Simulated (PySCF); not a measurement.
## Quadrupolar nuclei of `FC(F)C1OCCO1` in NMR

Compound: C4H6F2O2.
Cartesian coordinates in Å at the GFN2-xTB level; atoms count from 1:
```
atom  x, y, z in Å
F1     1.367    0.689   -1.269
C2     1.681   -0.289   -0.390
F3     2.857    0.059    0.174
C4     0.583   -0.458    0.700
O5    -0.461   -1.249    0.222
C6    -1.391   -0.360   -0.379
C7    -1.113    0.994    0.304
O8     0.038    0.756    1.102
H9     1.825   -1.225   -0.951
H10    1.054   -0.951    1.559
H11   -2.391   -0.746   -0.181
H12   -1.221   -0.305   -1.459
H13   -0.912    1.783   -0.426
H14   -1.917    1.303    0.974
```

Computed at B3LYP/pcJ-1 (PySCF, non-relativistic):

```json
{"atom": "O5", "environment": "cyclic ether oxygen", "nucleus": "17O", "spin I": "5/2", "Q (b)": "-0.0256", "CQ = χzz (MHz)": "12.074", "η": "0.941"}
{"atom": "O8", "environment": "cyclic ether oxygen", "nucleus": "17O", "spin I": "5/2", "Q (b)": "-0.0256", "CQ = χzz (MHz)": "12.153", "η": "0.981"}
```

Which field gradients stand behind these couplings (CQ in MHz = 234.96 × Q in b × Vzz in au)?

The tensor is traceless, so η fixes the two smaller values:

| atom | Vxx (au) | Vyy (au) | Vzz (au) | Vzz (10²¹ V/m²) |
| --- | --- | --- | --- | --- |
| O5 | 0.059 | 1.948 | -2.007 | -19.50 |
| O8 | 0.019 | 2.001 | -2.020 | -19.63 |

PQ = |CQ|√(1 + η²/3), νQ = 3|CQ|/[2I(2I − 1)], ν0 = |g|·7.62259 MHz/T·B with g(17O) = −0.75752: values at 28.2 T?

```tsv
atom	PQ (MHz)	νQ (MHz)	ν0 (MHz)	νQ/ν0
O5	13.74	1.811	162.83	0.011
O8	13.97	1.823	162.83	0.011
```

For O5: PQ = 12.07 × 1.1382, νQ = 12.07 × 0.1500, ν0 = 5.7742 MHz/T × 28.2 T.

For half-integer spins with νQ below a tenth of ν0, find the second-order shift of the centre of gravity of the central transition at 28.2 and 35.2 T.

δ = −(3/40)(PQ/ν0)² [I(I + 1) − 3/4]/[I²(2I − 1)²], in ppm:

| site | 28.2 T | 35.2 T |
| --- | --- | --- |
| 17O at O5 | -42.7 | -27.4 |
| 17O at O8 | -44.1 | -28.3 |

The structure is a single GFN2-xTB conformer in the gas phase; no vibrational or solvent corrections. GFN2-xTB bond lengths can be off by several hundredths of an ångström, more for odd bonds, and the gradients follow them. With a basis this small, the couplings can be 20 % off.

The B3LYP/pcJ-1 indirect spin-spin coupling run behind this (14 atoms in its input) took 59 s of wall time on one thread of Arm Neoverse V1, with a peak memory of 1.1 GiB. The host was shared with other jobs.
